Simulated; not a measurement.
Reactions of `[F][Zn][GeH]1[CH2][SiH2]1`.

Calculated with an electronic-structure code (gas phase, PBE0-D4/def2-TZVP geometries, no zero-point term in ΔE). CCSD(T)/CBS adds triple-zeta CCSD(T) − MP2 to the extrapolated MP2 energy (def2 sets, frozen cores). This one scheme is used for every species, atoms too. Functionals use def2-TZVPP. B3LYP here is the variant with VWN-RPA as its local correlation; programs differ in this. No spin–orbit coupling; open shells (•) take unrestricted orbitals. Spin–orbit coupling would lower the free atoms: a little for C, F, Si; clearly for Ge. Bonds to Br, Ge, Zn are less sure, by a few kJ/mol each and by 10 to 20 or more in all where they break to atoms, as the def2 sets lack core-valence functions. Scalar relativity is left out up to krypton. One conformer a species, not always the lowest.

| reaction | ωB97M-V (kJ/mol) | B3LYP-D4 (kJ/mol) | CCSD(T)/CBS(def2) (kJ/mol) |
| --- | --- | --- | --- |
| `[F][Zn][GeH]1[CH2][SiH2]1` + CH₃SH → `C[S][Zn][F]` + `[CH2]1[SiH2][GeH2]1` | 0 | 3 | -1 |
| `[F][Zn][GeH]1[CH2][SiH2]1` + H₂O → `[OH][GeH]1[CH2][SiH2]1` + `[F][ZnH]` | 53 | 55 | 67 |
| `[F][Zn][GeH]1[CH2][SiH2]1` + `CC` → `C[CH2][Zn][F]` + `[CH2]1[SiH2][GeH2]1` | 95 | 99 | 100 |
| `[F][Zn][GeH]1[CH2][SiH2]1` + `O[SiH3]` → `[F][Zn][O][SiH3]` + `[CH2]1[SiH2][GeH2]1` | 33 | 35 | 29 |
| `[F][Zn][GeH]1[CH2][SiH2]1` → C• + F• + Ge• + 5 H• + Si• + Zn (atom) | 2975 | 2947 | 3004 |
| `[F][Zn][GeH]1[CH2][SiH2]1` + HBr → `[F][Zn][Br]` + `[CH2]1[SiH2][GeH2]1` | -60 | -53 | -62 |
| `[F][Zn][GeH]1[CH2][SiH2]1` + `CCS` → `C[CH](S)[Zn][F]` + `[CH2]1[SiH2][GeH2]1` | 102 | 104 | 105 |
| `[F][Zn][GeH]1[CH2][SiH2]1` + H₂ → `[F][ZnH]` + `[CH2]1[SiH2][GeH2]1` | 44 | 49 | 55 |

Largest T1 diagnostic: 0.018, for `[F][ZnH]`.

Wall-clock times of runs on species here (2 to 10 atoms): PBE0-D4/def2-TZVPP single point (16 runs), 0.05 to 12 s each on 2 to 4 threads, plus one NVIDIA H100 GPU for one of the runs; PBE0-D4/def2-TZVP vibrational analysis (14 runs), 0.15 s to 2 min each on 2 to 4 threads, plus one NVIDIA H100 GPU for one of the runs. They ran on various AMD EPYC, Arm Neoverse and Intel Xeon processors (where recorded). Some hosts and some GPUs were shared with other jobs. The program was a development build.
